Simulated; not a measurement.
Born–Oppenheimer molecular dynamics of CH5Cl3Si (10 atoms, charge 0, multiplicity 1). It starts at the highest image of a converged band. Of that band: Neighbouring images differ by up to 2.4 eV, so the band resolves the path poorly. A vibrational analysis at the climbing image gives one clearly imaginary mode, 1281i cm⁻¹: a first-order saddle point.

The calculation used RKS PBE-D4/def2-SVP.

* ensemble: NVE (velocity Verlet)
* time step: 0.5 fs
* steps asked: 200
* starting velocities drawn for: 100 K
* seed: 8613

Frames 2.5 fs apart, positions in Å, forces in eV/Å.

Velocities at 50.0 fs (Å/ps):

```
Si -0.87 7.30 1.33
H -94.13 -40.81 -27.14
Cl -2.35 -6.74 6.71
Cl 2.91 -3.27 -9.11
Cl 7.63 12.71 5.40
H -93.32 -75.68 -42.51
C -4.53 -10.34 -3.65
H 2.67 -37.62 -21.73
H -20.41 11.34 -4.51
H -4.86 -32.46 -2.92
```

```xyz
10
Properties=species:S:1:pos:R:3:forces:R:3 time_fs=50.0 energy_less_start_eV=-2.508 T=2526
Si -0.328 0.911 0.116 1.32 -1.58 -0.38
H -4.817 -2.568 -1.563 0.98 -1.38 -0.36
Cl -0.983 1.398 -1.760 -0.24 0.25 -0.36
Cl -1.903 0.790 1.397 -0.42 0.00 0.36
Cl 1.015 2.338 0.768 -0.04 0.09 0.07
H -4.349 -3.232 -1.739 -0.98 1.38 0.37
C 0.636 -0.771 -0.067 1.34 1.31 0.53
H 1.560 -0.577 -0.702 -0.79 0.08 0.17
H 0.113 -1.613 -0.510 -0.64 -0.33 -0.25
H 1.109 -1.107 0.896 -0.53 0.18 -0.14
10
Properties=species:S:1:pos:R:3:forces:R:3 time_fs=52.5 energy_less_start_eV=-2.479 T=2496
Si -0.329 0.928 0.119 2.18 -1.71 -0.24
H -5.021 -2.716 -1.643 0.48 -0.77 -0.22
Cl -0.989 1.381 -1.744 -0.32 0.39 -0.70
Cl -1.896 0.781 1.375 -0.71 0.01 0.66
Cl 1.034 2.370 0.781 -0.36 -0.22 -0.09
H -4.613 -3.375 -1.833 -0.48 0.77 0.22
C 0.629 -0.793 -0.074 1.03 1.11 0.32
H 1.540 -0.668 -0.748 -0.78 0.24 0.36
H 0.041 -1.597 -0.530 -0.54 -0.14 -0.08
H 1.080 -1.180 0.882 -0.50 0.31 -0.23
10
Properties=species:S:1:pos:R:3:forces:R:3 time_fs=55.0 energy_less_start_eV=-2.338 T=2363
Si -0.324 0.941 0.121 2.81 -1.74 -0.09
H -5.207 -2.889 -1.730 -1.16 2.25 0.71
Cl -0.996 1.365 -1.729 -0.38 0.51 -1.01
Cl -1.891 0.773 1.354 -0.94 0.00 0.92
Cl 1.052 2.401 0.794 -0.62 -0.48 -0.22
H -4.896 -3.493 -1.920 1.16 -2.25 -0.71
C 0.625 -0.810 -0.081 -1.16 0.46 -0.16
H 1.478 -0.744 -0.775 0.18 0.40 -0.16
H -0.060 -1.586 -0.552 0.23 0.70 0.46
H 1.024 -1.237 0.857 -0.12 0.14 0.26
10
Properties=species:S:1:pos:R:3:forces:R:3 time_fs=57.5 energy_less_start_eV=-2.284 T=2309
Si -0.314 0.950 0.123 3.19 -1.68 0.08
H -5.438 -2.977 -1.790 0.53 -1.26 -0.42
Cl -1.003 1.350 -1.715 -0.40 0.61 -1.25
Cl -1.887 0.765 1.334 -1.06 0.00 1.09
Cl 1.069 2.432 0.807 -0.82 -0.69 -0.34
H -5.134 -3.696 -2.033 -0.53 1.26 0.42
C 0.617 -0.824 -0.088 -2.19 0.64 -0.10
H 1.425 -0.796 -0.812 0.69 0.36 -0.39
H -0.150 -1.537 -0.549 0.45 0.69 0.49
H 0.959 -1.285 0.846 0.15 0.06 0.42
10
Properties=species:S:1:pos:R:3:forces:R:3 time_fs=60.0 energy_less_start_eV=-2.256 T=2281
Si -0.297 0.956 0.126 3.27 -1.50 0.24
H -5.647 -3.117 -1.869 0.43 -1.23 -0.44
Cl -1.011 1.336 -1.704 -0.39 0.67 -1.37
Cl -1.884 0.757 1.316 -1.06 0.01 1.16
Cl 1.085 2.461 0.820 -0.97 -0.87 -0.43
H -5.392 -3.847 -2.129 -0.43 1.23 0.44
C 0.598 -0.835 -0.095 -0.82 1.24 0.17
H 1.406 -0.828 -0.865 -0.04 0.21 0.41
H -0.217 -1.451 -0.520 -0.16 -0.07 -0.04
H 0.902 -1.328 0.855 0.17 0.31 -0.14
10
Properties=species:S:1:pos:R:3:forces:R:3 time_fs=62.5 energy_less_start_eV=-2.158 T=2189
Si -0.273 0.958 0.129 3.03 -1.25 0.36
H -5.838 -3.308 -1.965 -0.63 2.41 0.91
Cl -1.020 1.323 -1.695 -0.31 0.70 -1.37
Cl -1.884 0.749 1.300 -0.90 0.04 1.13
Cl 1.099 2.489 0.832 -1.06 -1.02 -0.50
H -5.670 -3.947 -2.207 0.63 -2.41 -0.91
C 0.575 -0.840 -0.101 0.09 1.53 0.40
H 1.386 -0.847 -0.897 -0.51 0.08 0.81
H -0.293 -1.368 -0.492 -0.49 -0.52 -0.38
H 0.855 -1.353 0.858 0.17 0.43 -0.46
10
Properties=species:S:1:pos:R:3:forces:R:3 time_fs=65.0 energy_less_start_eV=-2.240 T=2265
Si -0.243 0.958 0.132 2.45 -0.94 0.42
H -6.052 -3.406 -2.026 0.16 -0.92 -0.37
Cl -1.029 1.312 -1.688 -0.18 0.71 -1.24
Cl -1.885 0.741 1.286 -0.63 0.08 1.03
Cl 1.112 2.515 0.842 -1.11 -1.14 -0.56
H -5.924 -4.140 -2.320 -0.16 0.92 0.37
C 0.552 -0.837 -0.106 -1.20 1.28 0.32
H 1.340 -0.861 -0.885 -0.03 -0.01 0.18
H -0.391 -1.311 -0.483 0.45 -0.16 -0.08
H 0.819 -1.355 0.837 0.24 0.17 -0.07
10
Properties=species:S:1:pos:R:3:forces:R:3 time_fs=67.5 energy_less_start_eV=-2.183 T=2211
Si -0.207 0.955 0.137 1.61 -0.53 0.39
H -6.262 -3.538 -2.101 0.17 -1.55 -0.65
Cl -1.038 1.301 -1.683 0.01 0.71 -1.02
Cl -1.887 0.733 1.274 -0.28 0.14 0.89
Cl 1.123 2.540 0.852 -1.11 -1.27 -0.60
H -6.182 -4.299 -2.419 -0.16 1.55 0.65
C 0.523 -0.828 -0.109 -2.08 1.13 0.42
H 1.294 -0.875 -0.864 0.59 -0.06 -0.62
H -0.465 -1.264 -0.480 1.01 -0.01 0.11
H 0.796 -1.346 0.812 0.25 -0.13 0.43
10
Properties=species:S:1:pos:R:3:forces:R:3 time_fs=70.0 energy_less_start_eV=-2.186 T=2214
Si -0.168 0.952 0.142 0.59 0.05 0.32
H -6.464 -3.739 -2.204 -0.05 2.18 0.96
Cl -1.048 1.292 -1.681 0.22 0.71 -0.75
Cl -1.889 0.725 1.263 0.08 0.21 0.75
Cl 1.131 2.562 0.861 -1.09 -1.39 -0.63
H -6.448 -4.389 -2.490 0.05 -2.18 -0.95
C 0.484 -0.814 -0.110 -0.15 0.72 0.43
H 1.276 -0.892 -0.872 0.01 0.02 -0.16
H -0.484 -1.222 -0.473 0.29 -0.35 -0.10
H 0.788 -1.343 0.809 0.03 0.02 0.15
10
Properties=species:S:1:pos:R:3:forces:R:3 time_fs=72.5 energy_less_start_eV=-2.148 T=2176
Si -0.128 0.949 0.148 -0.52 0.76 0.21
H -6.667 -3.854 -2.270 -0.03 -0.43 -0.20
Cl -1.057 1.284 -1.679 0.45 0.70 -0.48
Cl -1.892 0.718 1.254 0.43 0.29 0.64
Cl 1.138 2.582 0.869 -1.04 -1.49 -0.65
H -6.714 -4.564 -2.598 0.03 0.43 0.20
C 0.445 -0.795 -0.108 2.22 -0.01 0.47
H 1.258 -0.907 -0.890 -0.63 0.16 0.46
H -0.488 -1.200 -0.472 -0.68 -0.67 -0.35
H 0.782 -1.337 0.814 -0.22 0.26 -0.30
10
Properties=species:S:1:pos:R:3:forces:R:3 time_fs=75.0 energy_less_start_eV=-1.970 T=2005
Si -0.089 0.947 0.155 -1.62 1.42 0.08
H -6.872 -3.980 -2.341 -0.24 -1.70 -0.82
Cl -1.065 1.277 -1.678 0.67 0.71 -0.24
Cl -1.893 0.711 1.245 0.71 0.37 0.57
Cl 1.143 2.599 0.876 -0.96 -1.57 -0.66
H -6.976 -4.730 -2.701 0.24 1.70 0.82
C 0.416 -0.777 -0.104 1.69 -1.06 0.08
H 1.209 -0.914 -0.884 -0.26 0.17 0.19
H -0.523 -1.213 -0.488 -0.04 -0.15 0.07
H 0.763 -1.319 0.804 -0.19 0.10 -0.08
10
Properties=species:S:1:pos:R:3:forces:R:3 time_fs=77.5 energy_less_start_eV=-1.806 T=1847
Si -0.053 0.948 0.162 -2.56 1.92 -0.06
H -7.088 -4.184 -2.449 0.36 1.63 0.82
Cl -1.072 1.271 -1.678 0.86 0.73 -0.06
Cl -1.894 0.705 1.238 0.93 0.45 0.53
Cl 1.147 2.613 0.881 -0.88 -1.60 -0.66
H -7.228 -4.816 -2.766 -0.36 -1.63 -0.82
C 0.395 -0.764 -0.101 0.23 -1.70 -0.17
H 1.146 -0.911 -0.870 0.65 0.01 -0.58
H -0.560 -1.235 -0.500 0.71 0.46 0.51
H 0.735 -1.295 0.792 0.06 -0.28 0.47
```

Of the whole run (100 fs, mean temperature of the second half 1990 K): The conserved energy stayed within 0.25 meV per atom of its start (net change -0.15 meV per atom), so the integration is sound. The system heated up, since it started high on the potential surface and ran downhill. A run of 0.1 ps of so small a system gives no equilibrium averages. The orbitals stay closed-shell, which can raise the energy where a bond breaks towards radicals; this wasn't checked here.

Time of the run: 6.9 min on 2 threads of Arm Neoverse V1, with other jobs on the host, peak memory 0.17 GiB.
